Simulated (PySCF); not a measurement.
**Structure revision by computed shifts**

A compound C7H9N3Si gives the data below (simulated from a calculation) and was assigned the structure `Cc1cccc2c([SiH3])nnn12`.

¹³C{¹H} NMR (computed): δ 152.5 (C), 140.5 (C), 134.4 (CH), 132.3 (C), 125.8 (CH), 120.2 (CH), 34.6 (CH3).

¹H NMR (400 MHz, computed): δ 8.46 (d, 1H), 8.01 (s, 1H), 7.88 (d, 1H), 4.76 (s, 3H), 4.45 (s, 3H).

PySCF calculation with GFN2-xTB structure and σ from GIAO-PBE0/pcSseg-1; isolated molecule, fast rotation and ring inversion assumed for equivalent nuclei, one computed conformer, non-relativistic.

References, each an isolated molecule treated in the same way: ¹H (σref 31.72), ¹³C (σref 186.93) vs TMS.

Question: Compare with the shifts computed for the proposed structure, pairing carbons in order of shift.

Answer: Atom-mapped SMILES (the numbers label the heavy atoms): `[CH3:1][c:2]1[cH:3][cH:4][cH:5][c:6]2[c:7]([SiH3:8])[n:9][n:10][n:11]12`; H(Xn) means a hydrogen on atom n.

```csv
atom,computed for proposal,given list,difference
C6,147.2,152.5,-5.3
C2,141.3,140.5,+0.8
C7,130.2,134.4,-4.2
C4,130.0,132.3,-2.3
C5,121.4,125.8,-4.4
C3,118.0,120.2,-2.2
C1,21.0,34.6,-13.6
```

The rms difference is 6.1 ppm and the largest -13.6 ppm at C1 (methyl carbon on an aromatic ring). The carbon types in order of shift don't match either: C, C, C, CH, CH, CH, CH3 for the proposal against C, C, CH, C, CH, CH, CH3 in the data. The proposal doesn't fit.

Question: Which isomer fits?

Answer: `[SiH3]c1ccc2nnn(C)c2c1`.

Carbon types of the structure: 3 × C, 3 × CH, 1 × CH3, leaving 3 H on heteroatoms. δC 152.5, 140.5: ring-fusion aromatic carbon. δC 134.4, 125.8, 120.2: aromatic CH. δC 132.3: substituted aromatic carbon. δC 34.6: methyl carbon bonded to N; the inductive effect lowers its shielding.

Other isomers checked: Cc1cc([SiH3])c2n[nH]nc2c1 (rms 6.8 ppm); Cc1c([SiH3])ccc2cnnn12 (rms 7.5 ppm).

The shifts were computed for this structure.

Shifts are as computed. Against solution values, carbons near 30 ppm lie about +3 ppm off and those near 130 ppm about +5 ppm. Of 1211 compounds with measured shifts, 218 miss one by over three times the rms of a fit or turn the order of signals round; such compounds aren't used in these exercises. No couplings were computed; multiplicities are counted from neighbouring protons, with m where these are inequivalent, close in shift, in a saturated or five-membered ring or joined by F or P, and br s for small geminal =CH2 splittings.

Run times: 4 timed runs behind this (PBE0/pcSseg-1 NMR shielding; inputs of 20 atoms) took 52 s to 3.1 min of wall time each, on one thread of Arm Neoverse V2 (where recorded). Some hosts were shared with other jobs, which can slow a run.
